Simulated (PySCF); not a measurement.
From a computed spectrum to the compound

A species of 5 atoms with charge 1 has these harmonic modes (PBE0, small Gaussian bases with core potentials, PySCF 2.14.0):

```
cm⁻¹  km/mol  symmetry
  39     0.4        a'
  69     0.6       a''
 107    14.5        a'
 578    16.1        a'
 673    43.6       a''
 724     4.8        a'
1123    61.8        a'
1201     4.7        a'
2124  1034.1        a'
```

(1) Which species is it, and in which structure?

## Answers

(1) [Tl(CO3)]+ (singlet):
```xyz
5

Tl   -0.2465    0.0000   -0.8914
O     1.7904    0.0000    3.6422
O     0.5103    0.0000    1.6612
C     0.7870    0.0000    2.8153
O     0.2673    0.0000    4.0076
```
Ideal gas at 298.15 K and 1 bar: S = 354.0 J/(mol K), Cp = 71.4 J/(mol K), H − H(0 K) = 17.3 kJ/mol (rigid rotor, harmonic modes, spin degeneracy alone; the modes under 60 cm⁻¹ make these uncertain). On relaxing from the template, bonds within or between ligands changed, so the formula names the start rather than the bonding at the end.
 Other answers can fit too; this one was computed.

The PySCF run behind this (5 atoms in its input) took 54 s (wall time) on 2 threads of Arm Neoverse N1. The host was shared, so the time is rough.
